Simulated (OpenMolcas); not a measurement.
An OpenMolcas run meant for Fr (ANO-RCC-VQZP, DKH4; inactive shells 1s 2s 2p 3s 3p 3d 4s 4p 4d 4f 5s 5p 5d 6s 6p; intended active space 1 electron in 9 orbitals (6d 7s 7p)). One step of its input:

```
&CASPT2
Multistate=6 1 2 3 4 5 6
Frozen=20 19
IPEA=0.25
Imaginary=0.1
MaxIter=60
WThr=0.0 0.3 0.05
PrWF=0.5
NoMix
Shift=0.2
Sig2=0.3
```

Lines from the output:

```
|
   -----------------------------------------------------------------------------------------
++ ---------   Input file   ---------
>>> COPY JOB001 $Project.JobIph
&CASPT2
Multistate=6 1 2 3 4 5 6
Frozen=20 19
IPEA=0.25
Imaginary=0.1
MaxIter=60
WThr=0.0 0.3 0.05
PrWF=0.5
NoMix
Shift=0.2
Sig2=0.3
-- ----------------------------------
>>> COPY JOB001 a.JobIph
*** symbolic link created: INPORB -> a.RasOrb
--- Start Module: caspt2 at  ---
()()()()()()()()()()()()()()()()()()()()()()()()()()()()()()()()()()()()()()()()()()()()()()()()()()
                                              &CASPT2
                                   only a single process is used
                       available to each process: 2.3 GB of memory, 1 thread
()()()()()()()()()()()()()()()()()()()()()()()()()()()()()()()()()()()()()()()()()()()()()()()()()()
 ###    ERROR: More than one intruder-state removal technique                ###
 ###    active: SHIFt/IMAGinary/SIG1/SIG2 are mutually exclusive!            ###
--- Stop Module: caspt2 at  /rc=_RC_INPUT_ERROR_ ---
.####################.
.# User input error #.
.####################.
```

What is wrong with the input?

More than one intruder-state remedy is switched on.

Cost: the OpenMolcas run behind this lasted 0.21 s of wall time on one thread (processor not recorded). Launch command: `OMP_NUM_THREADS=1 MOLCAS_MEM=2252 MOLCAS_PROJECT=a pymolcas a.inp > a.log`.
